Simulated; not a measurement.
Someone proposes this structure and relaxes it. RbF, multiplicity 3.

```xyz
2

Rb    -0.6026    -0.4675    -0.8084
F      0.6026     0.4675     0.8084
```
Charge 0, spin multiplicity 3.

Q: Does this structure survive relaxation with CAM-B3LYP/def2-TZVP with def2 ECPs, unrestricted, and what comes out?

A: After 12 energy evaluations the energy has fallen by 15.7 kcal/mol and it ends as separated Rb + F (closest contact Rb1···F2 4.6 Å). Against the intended bonding: No longer counted as bonds: Rb1–F2 (2.22 → 4.56 Å). The end point (C∞v): shallow minimum of a very loose contact (lowest mode 14 cm⁻¹).

Final geometry:
```xyz
2

Rb    -1.2349    -0.9581    -1.6567
F      1.2349     0.9581     1.6567
```

At this level the state lies 111.1 kcal/mol above the end found at multiplicity 1. At the end point <S²> = 2.00. Spin–orbit coupling is left out, which matters for heavy atoms. Which piece holds the spin is not read from the run. Distances between the pieces and their soft modes are only loosely converged. Bonds are judged by distance (1.2 times the sum of covalent radii, 1.32 for bridging hydrogen, 1.5 where pieces are held stiffly; atoms across a flat four-ring of two O, N, S or halogen bridges, and doubly bridged s-block atoms, are not joined).
